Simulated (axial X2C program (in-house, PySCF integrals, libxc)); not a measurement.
## DbH: cheaper levels and CCSD(T), 2c

All values were computed with an in-house relativistic program for diatomic molecules. Two-component (2c) means X2C with spin–orbit coupling and atomic mean-field two-electron Coulomb and Gaunt terms. Basis: Db dyall-cv3z [15s16p12d9f4g], H dyall-v3z [6s2p1d] (cores contracted in-house); Gaussian nuclei, density fitting, unrestricted open shells. Masses: Db 268 u (mass number), H 1.008 u.

State: Ω = 2 (⟨Sz⟩ = -1.08, ⟨Lz⟩ = 3.08 at HF); fragments Db + H.

```tsv
level	Re (Å)	ωe (cm⁻¹)	De (eV)
PBE0	1.805	1772.7	2.59
HF	1.827	1798.5	2.39
MP2	1.827	1779.9	2.54
CCSD	1.839	1729.0	2.75
BLYP	1.821	1698.2	2.58
```

Correlated methods: 6 electrons correlated (number of frozen shells: Db 6 s, 5 p, 3 d, 2 f; H none), 276 virtual spin orbitals or spinors in MP2, 90 natural virtuals in coupled cluster.

CCSD(T), same Hamiltonian and basis:

Re = 1.840 Å, ωe = 1722.4 cm⁻¹, De = 2.73 eV; T1 = 0.075 (Lee–Taylor normalisation).

**Question.** Give the differences from CCSD(T) in the columns below.

**Answer.** 

```json
{"level": "PBE0", "ΔRe (Å)": "-0.035", "Δωe (cm⁻¹)": "50", "ΔDe (eV)": "-0.14"}
{"level": "HF", "ΔRe (Å)": "-0.013", "Δωe (cm⁻¹)": "76", "ΔDe (eV)": "-0.34"}
{"level": "MP2", "ΔRe (Å)": "-0.013", "Δωe (cm⁻¹)": "58", "ΔDe (eV)": "-0.19"}
{"level": "CCSD", "ΔRe (Å)": "-0.001", "Δωe (cm⁻¹)": "7", "ΔDe (eV)": "0.02"}
{"level": "BLYP", "ΔRe (Å)": "-0.019", "Δωe (cm⁻¹)": "-24", "ΔDe (eV)": "-0.15"}
```

The state is a single determinant with fixed occupations, the lowest that a limited PBE0 search found. De is counted from the lowest determinant-based energies of the atoms at the same level, without counterpoise correction. Density functionals use the spin component along the axis (collinear). Coupled cluster ran in a truncated set of natural virtual spinors; the MP2 energy of the rest was added. (T) has no such correction and the atoms are truncated less, which lowers De at CCSD(T) by a hundredth of an eV or more. The functionals have no current-density term, which raises determinants with orbital currents, atoms included. With several unpaired electrons one determinant need not be a pure state. The T1 diagnostic is large, a sign of multireference character. With the outer-core shells frozen, correlated bond lengths of heavy atoms tend to come out a few hundredths of an ångström too long. The lowest spin-free determinant has another configuration (M_S = 1, Λ = 0), so the order of states is uncertain and this need not be the ground state.

Time and hardware: 5 timed runs behind this (inputs of 2 atoms) took 3.7 to 24 s of wall time each (median 11 s), on one thread of Arm Neoverse V2. The hosts were shared with other jobs, which can slow a run.
